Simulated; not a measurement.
Valence configurations of Ts I (all share [Rn]). All-electron calculation, scalar-relativistic Kohn-Sham, PBE, spin-polarised, spherical densities, point nucleus; open shells are filled with parallel spins first (spin-orbit coupling, left out, can overturn this in heavy ions). Program: a radial shooting solver on a logarithmic mesh with Libxc functionals. Energies are relative to 5f14 6d10 7s2 7p5; eigenvalues in eV for spin up.

\begin{tabular}{lrrrrrr}
valence & E (eV) & moment (Bohr magnetons) & e(5f) & e(6d) & e(7p) & e(7s) \\ \hline
5f14 6d10 7s2 7p5 & 0.000 & 1 & -139.82 & -31.103 & -6.386 & -25.420 \\
5f14 6d10 7s1 7p6 & 19.417 & 1 & -142.21 & -33.253 & -7.060 & -27.034 \\
5f14 6d9 7s2 7p6 & 26.118 & 1 & -144.70 & -34.762 & -7.082 & -27.590 \\
5f13.5 6d10 7s1.5 7p6 & 78.376 & 1 & -147.49 & -34.623 & -7.070 & -27.437 \\
5f13 6d10 7s2 7p6 & 139.40 & 1 & -152.81 & -36.021 & -7.082 & -27.847 \\
\end{tabular}

A standard periodic table (an extrapolation for this element) lists [Rn] 5f14 6d10 7s2 7p5 as the ground configuration; this level of theory agrees among the configurations tried. The energies are those of spherical high-spin densities, not of single terms.

Cost: 5 timed runs behind this took 0.4 to 0.42 s of wall time each (median 0.41 s), on one thread (processor not recorded).
